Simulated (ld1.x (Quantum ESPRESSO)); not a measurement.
francium, TM: configuration errors across variants

Fr (Z = 87), norm-conserving Troullier–Martins (Kleinman–Bylander form), made with ld1.x (Quantum ESPRESSO) 7.5 (LDA (PZ), scalar-relativistic). Core [Rn], reference 6d0 7s0.5 7p0 (charge +0.5). Waves: 7p (bound, empty): rc 3.60 bohr; 6d (bound, empty): rc 3.85 bohr; 7s (bound): rc 3.70 bohr. Local part: the s channel. Core correction: a·sin(br)/r model core inside 2.50 bohr.

All-electron excitation energies from the reference (eV): (1) 6d0 7s1 7p0 -1.627; (2) 6d0 7s0 7p1 0.104; (3) 6d1 7s0 7p0 0.365; (4) 6d0.5 7s0.5 7p0 -0.626; (5) 6d0 7s0.5 7p0 spin -0.034; (6) 6d0 7s1 7p0 spin -1.732.

Spin tests fill each open shell by Hund’s rule, majority spin first.

Tests that are not counted but printed errors over 1 eV. “wave 7p (bound): rc 3.60 bohr becomes 7p (bound): rc 2.46 bohr”: 6d0 7s0 7p1 (solver errors, printed error -1.2 eV). “wave 7p (bound): rc 3.60 bohr becomes 7p (bound): rc 2.66 bohr”: 6d0 7s0 7p1 (solver errors, printed error -1.2 eV).

A true bound ghost makes a file unfit for plane-wave use even where its test errors are small: the radial tests pick states by their node count and pass the ghost by. Where a test does run into it, the solver fails or the error is huge.

Errors AE − PS in meV (a dash: test not solved or not reliable):

| change | (1) | (2) | (3) | (4) | (5) | (6) | bound ghosts |
| --- | --- | --- | --- | --- | --- | --- | --- |
| base | -4.8 | -3.6 | -6.0 | -4.8 | -0.5 | -5.0 | p |
| wave 7p (bound): rc 3.60 bohr becomes 7p (bound): rc 2.46 bohr | -4.8 | – | -5.9 | -4.8 | -0.5 | -5.0 | p |
| wave 7p (bound): rc 3.60 bohr becomes 7p (bound): rc 2.66 bohr | -4.8 | – | -6.0 | -4.8 | -0.5 | -5.0 | p |
| wave 7p (bound): rc 3.60 bohr becomes 7p (bound): rc 3.02 bohr | -4.8 | -1167 | -6.0 | -4.8 | -0.5 | -5.0 | p |
| wave 7p (bound): rc 3.60 bohr becomes 7p (bound): rc 3.44 bohr | -4.8 | -4.7 | -6.0 | -4.8 | -0.5 | -5.0 | p |
| wave 7p (bound): rc 3.60 bohr becomes 7p (bound): rc 3.84 bohr | -4.8 | -2.8 | -5.9 | -4.8 | -0.5 | -5.0 | p |
| wave 7p (bound): rc 3.60 bohr becomes 7p (bound): rc 4.26 bohr | -4.8 | -2.7 | -6.0 | -4.8 | -0.5 | -5.0 | p |
| wave 7p (bound): rc 3.60 bohr becomes 7p (bound): rc 4.66 bohr | -4.8 | -3.7 | -5.9 | -4.8 | -0.5 | -5.0 | none |
| wave 7p (bound): rc 3.60 bohr becomes 7p (bound): rc 5.46 bohr | -4.8 | -5.7 | -5.9 | -4.8 | -0.5 | -5.0 | none |

(1) Give the same row for: wave 7p (bound): rc 3.60 bohr becomes 7p (bound): rc 4.96 bohr.

Answers

(1) -4.8, -4.8, -5.9, -4.8, -0.5, -5.0; bound ghosts: none.

Timing: 10 timed runs behind this took 2.1 to 2.4 s of wall time each (median 2.1 s), on one thread (processor not recorded).
